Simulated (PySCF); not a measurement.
Members of one series of related molecules.

All values: PBE0/pcSseg-1 (PySCF) at GFN2-xTB geometries, gas phase, one conformer each.

(1) Rank by the lowest Hirshfeld charge on any atom, lowest value first.
A. `CN(C)[SiH2]P[SiH2][SiH3]`
B. `[SiH3][SiH2]P[SiH2]N([SiH3])[SiH3]`
C. `CS[SiH2]P[SiH2][SiH3]`
D. `N[SiH2]P[SiH2][SiH3]`
E. `[SiH3][SiH2]P[SiH3]`

(2) Rank by the highest Hirshfeld charge on any atom, lowest value first.
A. `N[SiH2]P[SiH2][SiH3]`
B. `[SiH3][SiH2]P[SiH3]`
C. `CN(C)[SiH2]P[SiH2][SiH3]`
D. `[SiH3][SiH2]P[SiH2]N([SiH3])[SiH3]`
E. `[SiH3][SiH2]P[SiH2]c1ccco1`

(3) Rank by HOMO energy, highest first.
A. `[SiH3][SiH2]P[SiH2]N([SiH3])[SiH3]`
B. `c1coc([SiH2]P[SiH2][SiH3])c1`
C. `CN(C)[SiH2]P[SiH2][SiH3]`
D. `N[SiH2]P[SiH2][SiH3]`
E. `CS[SiH2]P[SiH2][SiH3]`

## Answers

(1) B (-0.348 e), D (-0.315 e), A (-0.176 e), C (-0.119 e), E (-0.077 e).

(2) B (+0.254 e), E (+0.273 e), C (+0.302 e), A (+0.315 e), D (+0.351 e).

(3) C (-6.41 eV), B (-6.68 eV), E (-6.82 eV), D (-7.08 eV), A (-7.23 eV).

All values together:

```tsv
SMILES	change	formula	μ (D)	HOMO (eV)	LUMO (eV)	lowest IAO charge (e)	highest IAO charge (e)	lowest Hirshfeld charge (e)	highest Hirshfeld charge (e)
[SiH3][SiH2]P[SiH3]	parent	H9PSi3	0.98	-7.27	-0.35	-0.215 (P)	+0.420 (Si)	-0.077 (P/H)	+0.254 (Si)
[SiH3][SiH2]P[SiH2]N([SiH3])[SiH3]	H on Si replaced by N(SiH3)2	H14NPSi5	0.72	-7.23	-0.63	-1.032 (N)	+0.744 (Si)	-0.348 (N)	+0.351 (Si)
CN(C)[SiH2]P[SiH2][SiH3]	H on Si replaced by NMe2	C2H14NPSi3	1.17	-6.41	-0.18	-0.502 (N)	+0.716 (Si)	-0.176 (N)	+0.302 (Si)
N[SiH2]P[SiH2][SiH3]	H on Si replaced by NH2	H10NPSi3	1.40	-7.08	-0.41	-0.843 (N)	+0.743 (Si)	-0.315 (N)	+0.315 (Si)
CS[SiH2]P[SiH2][SiH3]	H on Si replaced by SCH3	CH11PSSi3	1.47	-6.82	-0.47	-0.497 (C)	+0.500 (Si)	-0.119 (C)	+0.245 (Si)
[SiH3][SiH2]P[SiH2]c1ccco1	H on Si replaced by 2-furyl	C4H11OPSi3	2.31	-6.68	-0.57	-0.229 (O)	+0.578 (Si)	-0.086 (C)	+0.273 (Si)
```

Conformers: `[SiH3:1][SiH2:2][PH:3][SiH3:4]` with Si1–Si2–P3–Si4 73°; `[SiH3:1][SiH2:2][PH:3][SiH2:4][N:5]([SiH3:6])[SiH3:7]` with Si1–Si2–P3–Si4 65°, Si2–P3–Si4–N5 -166°, P3–Si4–N5–Si6 10°; `[CH3:1][N:2]([CH3:3])[SiH2:4][PH:5][SiH2:6][SiH3:7]` with C1–N2–Si4–P5 27°, N2–Si4–P5–Si6 170°, Si4–P5–Si6–Si7 83°; `[NH2:1][SiH2:2][PH:3][SiH2:4][SiH3:5]` with H–N1–Si2–P3 -174° and -35°, N1–Si2–P3–Si4 -64°, Si2–P3–Si4–Si5 -106°; `[CH3:1][S:2][SiH2:3][PH:4][SiH2:5][SiH3:6]` with C1–S2–Si3–P4 43°, S2–Si3–P4–Si5 170°, Si3–P4–Si5–Si6 78°; `[SiH3:1][SiH2:2][PH:3][SiH2:4][c:5]1[cH:6][cH:7][cH:8][o:9]1` with Si1–Si2–P3–Si4 67°, Si2–P3–Si4–C5 30°, P3–Si4–C5–C6 114°.

Problem. Give the shifts from the parent, `[SiH3][SiH2]P[SiH3]`.

Solution. 
```
                            SMILES  change in μ (D)  change in HOMO (eV)  change in LUMO (eV)
[SiH3][SiH2]P[SiH2]N([SiH3])[SiH3]            -0.26                +0.04                -0.28
          CN(C)[SiH2]P[SiH2][SiH3]            +0.19                +0.86                +0.17
              N[SiH2]P[SiH2][SiH3]            +0.42                +0.19                -0.06
             CS[SiH2]P[SiH2][SiH3]            +0.49                +0.45                -0.12
        [SiH3][SiH2]P[SiH2]c1ccco1            +1.33                +0.59                -0.22
```

Cost: 6 timed runs behind this (PBE0/pcSseg-1 NMR shielding; inputs of 13 to 21 atoms) took 12 s to 2.1 min of wall time each (median 66 s), on one thread of Arm Neoverse N1 or Arm Neoverse V2. The hosts were shared with other jobs, which can slow a run.
